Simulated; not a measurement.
The gradient vanishes at this geometry of [H3O2]+.

```xyz
5

O      0.7210     0.0791     0.7278
O     -0.5430     0.2617     0.0396
H      1.2553    -0.4923     0.1138
H     -1.0183    -0.6062    -0.0675
H     -0.4151     0.7579    -0.8136
```
Charge +1, spin multiplicity 1.

Problem. Is this stationary point a minimum or a saddle point for PBE/def2-TZVP, restricted? Give the evidence from the Hessian.

Solution. Minimum. Harmonic wavenumbers (cm⁻¹): 397, 754, 938, 1120, 1412, 1547, 3378, 3468, 3489. Another start of this set ends 26.84 kJ/mol lower at this level (same bonds; that end against this one: another conformation, H–O–O–H torsions 123° against 64°; Cs).
